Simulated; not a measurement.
Results of a calculation; reference values are marked as such.
Cm49+, configuration [Kr] 4d10 4f1.

Level of theory: Dirac Kohn-Sham, exchange-only PBE, spin-unpolarised, spherical densities, finite nucleus; open shells fill j = l - 1/2 first; Fermi nuclear charge, rms radius 5.8153 fm (a radial shooting solver on a logarithmic mesh with Libxc functionals).

Energy parts (hartree):
part                   energy
total             -29724.0702
kinetic            37622.2259
electron-nucleus  -73455.0399
Hartree             6526.9431
exchange            -418.1993

Orbitals (lengths in bohr, moments of r in powers of bohr; r(max) is where P^2 peaks):
| orbital | occ. | eigenvalue (hartree) | <1/r> | r(max) | small-component weight |
|---|---|---|---|---|---|
| 1s1/2 | 2 | -4802.768 | 132.4 | 0.007511 | 1.41e-01 |
| 2s1/2 | 2 | -981.1095 | 33.81 | 0.04546 | 3.34e-02 |
| 2p1/2 | 2 | -951.5041 | 33.83 | 0.03201 | 3.37e-02 |
| 2p3/2 | 4 | -777.3365 | 23.95 | 0.04148 | 2.79e-02 |
| 3s1/2 | 2 | -313.5367 | 12.33 | 0.1283 | 1.17e-02 |
| 3p1/2 | 2 | -300.0021 | 12.24 | 0.1184 | 1.17e-02 |
| 3p3/2 | 4 | -258.8010 | 9.640 | 0.1368 | 1.00e-02 |
| 3d3/2 | 4 | -237.5693 | 9.518 | 0.1048 | 9.87e-03 |
| 3d5/2 | 6 | -229.3980 | 9.018 | 0.1097 | 9.47e-03 |
| 4s1/2 | 2 | -136.1703 | 5.651 | 0.2766 | 4.89e-03 |
| 4p1/2 | 2 | -130.0252 | 5.566 | 0.2711 | 4.81e-03 |
| 4p3/2 | 4 | -117.1813 | 4.671 | 0.3019 | 4.25e-03 |
| 4d3/2 | 4 | -107.6331 | 4.540 | 0.2856 | 4.07e-03 |
| 4d5/2 | 6 | -105.1174 | 4.365 | 0.2938 | 3.94e-03 |
| 4f5/2 | 1 | -93.62252 | 4.178 | 0.2377 | 3.63e-03 |
| 4f7/2 | 0 | -92.84734 | 4.113 | 0.2410 | 3.58e-03 |

The highest occupied level is 4f5/2 at -2547.6 eV. For comparison, the ionisation energy in NIST's Atomic Spectra Database is 2580 eV (theoretical). In exact Kohn-Sham theory the highest level is minus the ionisation energy, but local and semilocal functionals leave it too shallow, through self-interaction and a potential that decays too fast; potentials with the right tail come closer.

Beside tabulated values, note that spin-unpolarised runs miss the spin-polarisation part of the exchange energy of open shells.

Timing: the calculation behind this took 0.1 s of wall time on one thread (processor not recorded).
